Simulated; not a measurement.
Program: an electronic-structure code. Geometries: PBE0-D4/def2-TZVP. ΔE: electronic, gas phase. CCSD(T)/CBS is the MP2 limit (def2-TZVPP, def2-QZVPP) plus CCSD(T) − MP2 in def2-TZVPP, frozen cores. This one scheme is used for every species. Functionals use def2-TZVPP. B3LYP here is the variant with VWN-RPA as its local correlation; programs differ in this. One conformer a species, not always the lowest.

`BCC1CO1` + NH₃ → `NCC1CO1` + BH₃  (substitution at a C–B bond)

`BCC1CO1`:

```xyz
12

B    -1.495    0.505   -1.243
C    -0.323    0.710   -0.243
C     0.549   -0.480    0.022
C     1.228   -0.693    1.295
O     0.052   -1.417    0.966
H    -2.383    1.305   -1.298
H    -1.492   -0.410   -2.017
H     0.279    1.497   -0.737
H    -0.652    1.168    0.696
H     0.983   -0.946   -0.863
H     2.141   -1.283    1.336
H     1.112    0.045    2.086
```

NH₃:

```xyz
4

N    -0.102   -0.257    0.054
H     0.365   -0.219   -0.844
H    -0.834    0.442    0.038
H     0.571    0.034    0.752
```

`NCC1CO1`:

Z-matrix (Å, degrees):
```
C
C 1 1.505
N 1 1.451 2 114.6
H 1 1.094 2 108.5 3 -122.4
H 1 1.094 2 109.3 3 121.9
O 2 1.418 1 117.0 3 162.6
C 2 1.459 1 121.5 3 94.0
H 2 1.092 1 115.4 3 -58.9
H 3 1.013 1 110.7 2 -55.4
H 3 1.012 1 111.0 2 63.5
H 7 1.088 2 119.1 1 1.2
H 7 1.087 2 120.1 1 -152.1
```

BH₃:

Z-matrix (Å, degrees):
```
B
H 1 1.193
H 1 1.193 2 120.0
H 1 1.193 2 120.0 3 180.0
```

Problem. Is it downhill or uphill in electronic energy at CCSD(T)/CBS, and by how much? (Estimate.)

Solution. The program gave: Uphill: ΔE = +20.2 kcal/mol.

Problem. What do these levels give: ωB97X-V, B3LYP, HF/def2-TZVPP, CCSD(T)/def2-TZVPP, MP2/def2-QZVPP, SCS-MP2/def2-QZVPP? (Best estimate.)

Solution. Computed: ωB97X-V 19.1, B3LYP 19.7, HF/def2-TZVPP 17.0, CCSD(T)/def2-TZVPP 19.3, MP2/def2-QZVPP 20.6, SCS-MP2/def2-QZVPP 19.3 kcal/mol.

Largest T1 diagnostic among the species: 0.011.

In def2-TZVPP, CCSD(T) changes the Hartree–Fock value by +2.3 kcal/mol (the triples alone add +0.1 kcal/mol) and MP2 changes it by +3.0 kcal/mol.

Wall-clock times of runs on species here (4 to 12 atoms): PBE0-D4/def2-TZVPP single point (4 runs), 0.45 to 2.6 s each on 2 to 4 threads; wB97X-V/def2-TZVPP single point (4 runs), 1.3 to 7 s each on 2 to 4 threads; PBE0-D4/def2-TZVP relaxation (4 runs), 2 to 28 s each on 2 to 4 threads; CCSD(T)/def2-QZVPP single point (2 runs), 4.6 to 10 s each on 2 threads; MP2/def2-QZVPP single point (2 runs), 9 to 29 s each on 4 threads; CCSD(T)/def2-TZVPP single point (4 runs), 0.85 s to 2.5 min each on 2 to 4 threads. They ran on various AMD EPYC and Arm Neoverse processors (where recorded). Some hosts were shared, and the program was a development build.
